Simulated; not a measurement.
The input:
Input:
```yaml
crystal:
  periodic: [false, false, false]
  atoms:
    - {symbol: Ge, position_ang: [0.00221417, -0.00954082, 0.99795171]}
    - {symbol: I, position_ang: [1.09983252, -1.87992098, -0.32171048]}
    - {symbol: I, position_ang: [-1.10116938, 1.88568147, -0.28082640]}
basis:
  gaussian:
    orbitals: def2-SVPD
hamiltonian:
  xc: {name: B97M-V}
total_charge: 1
magnetization: {spin_polarized: true, initial_magnetization: 1}
```

**Question.** Give the total energy at the level B97M-V/def2-SVPD.

**Answer.** -2671.4826 Eh

**Question.** What is the computed <S^2> (B97M-V/def2-SVPD)?

**Answer.** 0.758

**Question.** Give the number of basis functions at the level B97M-V/def2-SVPD.

**Answer.** 108
